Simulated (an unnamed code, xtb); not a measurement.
One start relaxed at several levels (xtb for GFN2-xTB, else the unnamed code in def2-TZVP; the unnamed code runs restricted): CH6Cl2Si2 (intended: SMILES [SiH3][C@H](Cl)[SiH2]Cl), torsions set: Cl3-C2-Si4-Cl5 = -60 deg, H6-Si1-C2-Cl3 = 60 deg.

```xyz
11

Si    -0.2377    -0.1294     1.5271
C      0.4950     0.6594     0.0016
Cl    -0.2243     2.2687    -0.2342
Si     0.1398    -0.4113    -1.4875
Cl    -1.9299    -0.6091    -1.7375
H     -1.6927    -0.2616     1.3606
H      0.0481     0.7089     2.7011
H      0.3544    -1.4612     1.7204
H      1.5921     0.7597     0.1304
H      0.7140     0.2149    -2.6878
H      0.7413    -1.7393    -1.2944
```
Charge 0, spin multiplicity 1.

Bonds are judged by distance (1.2 times the sum of covalent radii, 1.32 for bridging hydrogen, 1.5 where pieces are held stiffly; atoms across a flat four-ring of two O, N, S or halogen bridges, and doubly bridged s-block atoms, are not joined).

```tsv
level	first stationary point	lowering from it (kcal/mol)	final structure	point group	Cl–Si bonds (Å)	C–Cl bonds (Å)	C–Si bonds (Å)	lowest mode (cm⁻¹)	rough cost (core-s, shared machine)
GFN2-xTB	minimum	0.0	same bonds	C1	2.003	1.806	1.908 to 1.914	42	-
PBE	minimum	0.0	same bonds	C1	2.066	1.816	1.887 to 1.902	43	400
PBE0	minimum	0.0	same bonds	C1	(withheld)	(withheld)	(withheld)	44	1000
```

Question: Estimate the withheld PBE0 entries.

Answer: 
- PBE0, Cl–Si bonds (Å): 2.051
- PBE0, C–Cl bonds (Å): 1.796
- PBE0, C–Si bonds (Å): 1.875 to 1.890

GFN2-xTB: Another start of this set ends 0.44 kcal/mol lower at this level (same bonds; that end against this one: another conformation, Cl–C–Si–Cl torsions 177° against 68°; C1).
PBE: Another start of this set ends 1.28 kcal/mol lower at this level (same bonds; that end against this one: another conformation, Cl–C–Si–Cl torsions 178° against 71°; C1).
PBE0: Another start of this set ends 1.20 kcal/mol lower at this level (same bonds; that end against this one: another conformation, Cl–C–Si–Cl torsions 178° against 70°; C1).
